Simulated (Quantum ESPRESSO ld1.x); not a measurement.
Results of a calculation; reference values are marked as such.
Species: Np20+. Configuration: [Xe] 4f14 5d5 (the NIST ground configuration).

Level of theory: Dirac Kohn-Sham, LDA (Slater exchange, Perdew-Zunger correlation), spin-unpolarised, spherical densities, point nucleus; open shells are shared between the two j in proportion to 2j + 1 (ld1.x of Quantum ESPRESSO 7.5).

Energy parts (eV):
part                    energy
total                  -781720
kinetic                 965808
electron-nucleus      -1993747
Hartree                 258651
exchange-correlation    -12431

Orbitals (lengths in bohr, moments of r in powers of bohr):
[
 {"orbital": "1s1/2", "occ.": "2", "eigenvalue (eV)": "-119291", "<1/r>": "125.4", "<r>": "0.01343"},
 {"orbital": "2s1/2", "occ.": "2", "eigenvalue (eV)": "-22726.8", "<1/r>": "31.76", "<r>": "0.05557"},
 {"orbital": "2p1/2", "occ.": "2", "eigenvalue (eV)": "-21938.0", "<1/r>": "31.64", "<r>": "0.04494"},
 {"orbital": "2p3/2", "occ.": "4", "eigenvalue (eV)": "-17899.5", "<1/r>": "23.07", "<r>": "0.05531"},
 {"orbital": "3s1/2", "occ.": "2", "eigenvalue (eV)": "-6078.40", "<1/r>": "11.54", "<r>": "0.1448"},
 {"orbital": "3p1/2", "occ.": "2", "eigenvalue (eV)": "-5720.49", "<1/r>": "11.43", "<r>": "0.1359"},
 {"orbital": "3p3/2", "occ.": "4", "eigenvalue (eV)": "-4786.47", "<1/r>": "9.159", "<r>": "0.1545"},
 {"orbital": "3d3/2", "occ.": "4", "eigenvalue (eV)": "-4222.83", "<1/r>": "9.066", "<r>": "0.1331"},
 {"orbital": "3d5/2", "occ.": "6", "eigenvalue (eV)": "-4034.33", "<1/r>": "8.614", "<r>": "0.1386"},
 {"orbital": "4s1/2", "occ.": "2", "eigenvalue (eV)": "-1871.12", "<1/r>": "4.959", "<r>": "0.3138"},
 {"orbital": "4p1/2", "occ.": "2", "eigenvalue (eV)": "-1709.47", "<1/r>": "4.846", "<r>": "0.3117"},
 {"orbital": "4p3/2", "occ.": "4", "eigenvalue (eV)": "-1462.71", "<1/r>": "4.064", "<r>": "0.3482"},
 {"orbital": "4d3/2", "occ.": "4", "eigenvalue (eV)": "-1206.11", "<1/r>": "3.891", "<r>": "0.3438"},
 {"orbital": "4d5/2", "occ.": "6", "eigenvalue (eV)": "-1160.66", "<1/r>": "3.732", "<r>": "0.3546"},
 {"orbital": "4f5/2", "occ.": "6", "eigenvalue (eV)": "-823.107", "<1/r>": "3.481", "<r>": "0.3407"},
 {"orbital": "4f7/2", "occ.": "8", "eigenvalue (eV)": "-811.015", "<1/r>": "3.422", "<r>": "0.3458"},
 {"orbital": "5s1/2", "occ.": "2", "eigenvalue (eV)": "-725.419", "<1/r>": "2.286", "<r>": "0.6332"},
 {"orbital": "5p1/2", "occ.": "2", "eigenvalue (eV)": "-659.811", "<1/r>": "2.189", "<r>": "0.6520"},
 {"orbital": "5p3/2", "occ.": "4", "eigenvalue (eV)": "-593.390", "<1/r>": "1.918", "<r>": "0.7160"},
 {"orbital": "5d3/2", "occ.": "2", "eigenvalue (eV)": "-493.327", "<1/r>": "1.757", "<r>": "0.7641"},
 {"orbital": "5d5/2", "occ.": "3", "eigenvalue (eV)": "-481.983", "<1/r>": "1.705", "<r>": "0.7822"}
]

The highest occupied level is 5d5/2 at -481.98 eV. The density falls to 0.001 e/bohr^3 at r = 1.77 bohr. Summed over all electrons, <r^2> = 12.29 bohr^2, which gives a Langevin (diamagnetic) susceptibility term of -9.74 x 10^-6 cm^3/mol.

Timing: the run behind this took 0.88 s of wall time on one thread (processor not recorded).
